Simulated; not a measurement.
## Molecular dynamics of C₂H₈FIn

Input:

```yaml
crystal:
  periodic: [false, false, false]
  atoms:
    - { symbol: In, position_ang: [-0.001537, 0.039719, 0.039886] }
    - { symbol: H, position_ang: [1.326773, 0.639759, 1.448089] }
    - { symbol: C, position_ang: [0.206309, 1.387713, -1.603808] }
    - { symbol: C, position_ang: [-1.363314, -1.288719, 1.01107] }
    - { symbol: H, position_ang: [1.845538, -0.10823, 0.997414] }
    - { symbol: F, position_ang: [2.014219, -0.983309, 0.207027] }
    - { symbol: H, position_ang: [-0.485707, 1.150378, -2.412134] }
    - { symbol: H, position_ang: [1.228218, 1.324105, -1.978079] }
    - { symbol: H, position_ang: [0.020713, 2.412868, -1.279519] }
    - { symbol: H, position_ang: [-1.963667, -0.75189, 1.747394] }
    - { symbol: H, position_ang: [-0.790292, -2.059852, 1.525749] }
    - { symbol: H, position_ang: [-2.037351, -1.762543, 0.297011] }
magnetization:
  spin_polarized: true
basis:
  gaussian: { orbitals: def2-mTZVP }
hamiltonian:
  xc: pbe0
  dispersion: d4
md:
  timestep: 0.5
  n_steps: 200
  ensemble: nve
  temperature: 100.0
  initial_velocities: maxwell_boltzmann
  seed: 5338
```

Command:

```bash
$ dft run input.yaml --threads 4 --pin off --max-ram 5120MiB --backend cpu --events-out ev --progress --plain --runs-dir out
```

It starts at the highest image of a converged band, a first-order saddle point between two minima.

Output, in part (step lines, the closing report, with atoms numbered from 0):

```
md step     0: t =     0.00 fs  T =   100.0 K  F+E_penalty+E_count = -10090.88833851 eV  E_kin = 0.129260 eV  conserved = -10090.75907851 eV  (29 SCF iters)
md step     1: t =     0.50 fs  T =    98.5 K  F+E_penalty+E_count = -10090.88630959 eV  E_kin = 0.127261 eV  conserved = -10090.75904851 eV  (26 SCF iters)
md step     2: t =     1.00 fs  T =    94.2 K  F+E_penalty+E_count = -10090.88072510 eV  E_kin = 0.121761 eV  conserved = -10090.75896422 eV  (26 SCF iters)
md step     3: t =     1.50 fs  T =    88.2 K  F+E_penalty+E_count = -10090.87290705 eV  E_kin = 0.114055 eV  conserved = -10090.75885193 eV  (26 SCF iters)
md step     4: t =     2.00 fs  T =    81.9 K  F+E_penalty+E_count = -10090.86461223 eV  E_kin = 0.105864 eV  conserved = -10090.75874781 eV  (26 SCF iters)
md step     5: t =     2.50 fs  T =    76.4 K  F+E_penalty+E_count = -10090.85746839 eV  E_kin = 0.098784 eV  conserved = -10090.75868486 eV  (26 SCF iters)
md step     6: t =     3.00 fs  T =    72.6 K  F+E_penalty+E_count = -10090.85246215 eV  E_kin = 0.093782 eV  conserved = -10090.75868011 eV  (25 SCF iters)
md step     7: t =     3.50 fs  T =    70.4 K  F+E_penalty+E_count = -10090.84967390 eV  E_kin = 0.090946 eV  conserved = -10090.75872830 eV  (25 SCF iters)
[... lines left out ...]
Total energy: -10091.59989149 eV, -370.8594556803 hartree
Atom 0 at     0.029067    -0.104882    -0.098279 Å, force     0.465570     0.236314     0.453097 eV/Å
Atom 1 at     1.132431     4.274168     5.392430 Å, force    -0.638760     0.294663    -0.111712 eV/Å
Atom 2 at     0.218393     1.700261    -1.249420 Å, force    -0.279459    -0.472416    -0.044258 eV/Å
Atom 3 at    -1.299844    -0.968734     1.333627 Å, force    -0.532901    -0.278473    -0.154402 eV/Å
Atom 4 at     1.783216     3.974526     5.506872 Å, force     0.638426    -0.295068     0.111025 eV/Å
Atom 5 at     1.794333    -1.042502     0.029601 Å, force    -0.140820     0.004596    -0.119905 eV/Å
Atom 6 at    -0.762409     1.942212    -1.640313 Å, force    -0.198489     0.209918    -0.171004 eV/Å
Atom 7 at     0.906735     1.566808    -2.078688 Å, force     0.153621     0.060311     0.017683 eV/Å
Atom 8 at     0.538191     2.511970    -0.600903 Å, force     0.153511     0.043251     0.049042 eV/Å
Atom 9 at    -1.783340    -0.202050     1.935218 Å, force     0.010295     0.221995     0.017217 eV/Å
Atom 10 at    -0.803226    -1.657507     2.012265 Å, force     0.240359    -0.049569    -0.089203 eV/Å
Atom 11 at    -2.109331    -1.515897     0.834826 Å, force     0.128649     0.024479     0.042421 eV/Å
Dipole moment:    -0.740490     0.355505    -0.100201 e Å
```

The steps, from the saved trajectory:

```
time (fs)  T (K)  potential energy less start (eV)  conserved less start (meV/atom)
        0    100                             0.000                             0.00
        3     73                             0.036                             0.03
        6     61                             0.051                             0.02
        9     69                             0.041                             0.03
       12    117                            -0.022                             0.02
       15    193                            -0.121                             0.02
       18    295                            -0.252                             0.03
       21    418                            -0.411                            -0.01
       24    495                            -0.510                             0.03
       27    570                            -0.608                             0.01
       30    625                            -0.678                             0.01
       33    678                            -0.748                             0.00
       36    696                            -0.770                             0.01
       39    664                            -0.728                             0.03
       42    614                            -0.664                             0.00
       45    522                            -0.546                             0.02
       48    465                            -0.472                             0.01
       51    461                            -0.466                             0.04
       54    545                            -0.574                             0.02
       57    632                            -0.687                             0.00
       60    675                            -0.744                             0.00
       63    689                            -0.761                            -0.01
       66    654                            -0.715                             0.03
       69    607                            -0.655                             0.01
       72    527                            -0.552                             0.03
       75    480                            -0.491                             0.01
       78    453                            -0.456                             0.02
       81    441                            -0.440                             0.04
       84    455                            -0.458                             0.02
       87    477                            -0.487                             0.03
       90    531                            -0.557                             0.00
       93    566                            -0.602                             0.03
       96    612                            -0.662                             0.02
       99    643                            -0.701                             0.02
```

The run went to its last step. The conserved energy stayed within 0.054 meV per atom of its start (net change 0.01 meV per atom), so the integration is sound. The kinetic energy rose, since the run started high on the potential surface and went downhill. It ends in pieces (C2H6FIn + H2), so much of that is their flight and rotation, not heat. A run of 0.1 ps of so small a system gives no equilibrium averages. The orbitals were unrestricted but ended closed-shell.

Between its relaxed ends the band would form In1–F6, H2–H5 and break In1–H2, H5–F6. These pairs go: In1–F6 2.27 → 2.00 Å, H2–H5 1.02 → 0.73 Å, In1–H2 2.03 → 7.11 Å, H5–F6 1.19 → 7.43 Å. In the last frame they stand as after the step (other bonds may differ from the relaxed reactants and products). Also parted: In1–H5 2.09 → 7.15 Å. It ends as C2H6FIn + H2. Pairs count as bonded within 1.25 times the sum of covalent radii (0.12 Å more for H–H).

Last frame:

```xyz
12
Properties=species:S:1:pos:R:3
In 0.029 -0.105 -0.098
H 1.132 4.274 5.392
C 0.218 1.700 -1.249
C -1.300 -0.969 1.334
H 1.783 3.974 5.507
F 1.794 -1.042 0.030
H -0.762 1.942 -1.640
H 0.907 1.567 -2.079
H 0.538 2.512 -0.601
H -1.783 -0.202 1.935
H -0.803 -1.657 2.012
H -2.109 -1.516 0.835
```

The run took 16 min on 4 threads of Arm Neoverse N1, with other jobs on the host, peak memory 0.39 GiB.
